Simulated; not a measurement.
Values are calculated unless marked as measured or tabulated.
Fr LXVI, configuration [Ar] 3d4.

Level of theory: non-relativistic Kohn-Sham, LDA (Slater exchange, Perdew-Wang correlation), spin-unpolarised, spherical densities, point nucleus; relativity is left out, which matters for an element this heavy (a radial shooting solver on a logarithmic mesh with Libxc functionals).

Energy parts (eV):
part                       energy
total                  -492604.54
kinetic                 492541.43
electron-nucleus      -1038980.60
Hartree                  59546.74
exchange-correlation     -5712.10

Orbitals (lengths in bohr, moments of r in powers of bohr; r(max) is where P^2 peaks; r(90%) holds 90 % of the orbital's charge):
| orbital | occ. | eigenvalue (eV) | <r^2> | r(90%) | <r^4> | r(max) |
|---|---|---|---|---|---|---|
| 1s | 2 | -94085.74 | 0.0004042 | 0.0309 | 4.112e-07 | 0.01155 |
| 2s | 2 | -19892.26 | 0.006145 | 0.111 | 0.00006275 | 0.06239 |
| 2p | 6 | -19407.19 | 0.004513 | 0.0984 | 0.00003887 | 0.04829 |
| 3s | 2 | -7832.980 | 0.03407 | 0.250 | 0.001683 | 0.1645 |
| 3p | 6 | -7626.960 | 0.03077 | 0.241 | 0.001426 | 0.1536 |
| 3d | 4 | -7278.482 | 0.02278 | 0.214 | 0.0008574 | 0.1187 |
| 4s | 0 | -4149.797 | 0.1165 | 0.452 | 0.01853 | 0.3252 |
| 4p | 0 | -4057.719 | 0.1120 | 0.446 | 0.01740 | 0.3174 |

The highest occupied level is 3d at -7278.5 eV. The density falls to 0.001 e/bohr^3 at r = 0.53 bohr. The electron density at the nucleus is 4.723e+05 e/bohr^3. For comparison, the ionisation energy in NIST's Atomic Spectra Database is 7500 eV (theoretical). In exact Kohn-Sham theory the highest level is minus the ionisation energy, but local and semilocal functionals leave it too shallow, through self-interaction and a potential that decays too fast; potentials with the right tail come closer.

Beside tabulated values, note that spin-unpolarised runs miss the spin-polarisation part of the exchange energy of open shells.

The calculation behind this took 0.08 s of wall time on one thread (processor not recorded).
